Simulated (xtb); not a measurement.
C6H4Cl, charge +1, singlet, at a GFN2-xTB geometry (a state made from the parent by changing its charge). Base run: GFN2-xTB in xtb.

Geometry (Å):
```xyz
11

Cl     1.9383     1.0488     0.0265
C      0.4546     0.2409     0.0061
C      0.4645    -1.1925    -0.0100
C     -0.7646    -1.6669    -0.0246
C     -2.0187    -1.2502    -0.0293
C     -1.9614     0.1689    -0.0129
C     -0.7846     0.8801     0.0040
H      1.3896    -1.7434    -0.0093
H     -2.9421    -1.7999    -0.0425
H     -2.9202     0.6706    -0.0144
H     -0.8161     1.9607     0.0160
```
Charge +1, spin multiplicity 1.
All else is at xtb's defaults.
Base energy -18.87585 Eh.

The base run was repeated with changes; each row names its change, and settings that it needs were set with it.

```csv
change,ΔE vs base (kJ/mol),HOMO-LUMO gap (eV),G_solv (kcal/mol),SCF cycles
base,0.00,1.26,-,17
acc = 0.0001,0.00,1.26,-,24
etemp = 1000,-0.02,1.26,-,17
gbsa = thf,-219.8,1.46,-54.04,15
alpb = dmso,?,?,?,15
file = coord,0.00,1.26,-,17
```

Problem. Some entries are withheld; supply them.

Solution. 
- alpb = dmso, ΔE vs base (kJ/mol): -215.6
- alpb = dmso, HOMO-LUMO gap (eV): 1.43
- alpb = dmso, G_solv (kcal/mol): -52.62

ALPB and GBSA are two models with their own fitted parameters for each solvent, which aren't always the measured dielectric constant.
